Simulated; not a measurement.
Species: Cf3+. Configuration: [Rn] 5f9. All-electron calculation, Dirac Kohn-Sham, PBEsol, spin-unpolarised, spherical densities, finite nucleus; open shells are shared between the two j in proportion to 2j + 1; Fermi nuclear charge, rms radius 5.84 fm (estimated from 0.836 A^(1/3) + 0.57 fm). Program: a radial shooting solver on a logarithmic mesh with Libxc functionals.

Unscreened Slater integrals over Kohn-Sham orbitals (cm^-1). Large and small components are both included.

F0(5f7/2,5f7/2): 175050
F2(5f7/2,5f7/2): 86522
F4(5f7/2,5f7/2): 56345
F6(5f7/2,5f7/2): 41315
F0(5f7/2,5f5/2): 177440
F2(5f7/2,5f5/2): 87761
F4(5f7/2,5f5/2): 57187
G2(5f7/2,5f5/2): 87627
G4(5f7/2,5f5/2): 57116
G6(5f7/2,5f5/2): 41899
F0(5f7/2,6p3/2): 135270
F2(5f7/2,6p3/2): 58368
G2(5f7/2,6p3/2): 36821
G4(5f7/2,6p3/2): 27385
F0(5f7/2,6p1/2): 150920
G4(5f7/2,6p1/2): 37698
F0(5f5/2,5f5/2): 179930
F2(5f5/2,5f5/2): 89120
F4(5f5/2,5f5/2): 58128
F0(5f5/2,6p3/2): 136240
F2(5f5/2,6p3/2): 57777
G2(5f5/2,6p3/2): 35196
G4(5f5/2,6p3/2): 26367
F0(5f5/2,6p1/2): 152290
G2(5f5/2,6p1/2): 50623
F0(6p3/2,6p3/2): 118690
F2(6p3/2,6p3/2): 65118
F0(6p3/2,6p1/2): 127000
G2(6p3/2,6p1/2): 64243
F0(6p1/2,6p1/2): 138340

Cost: the calculation behind this needed 0.26 s of wall time on one thread (processor not recorded).
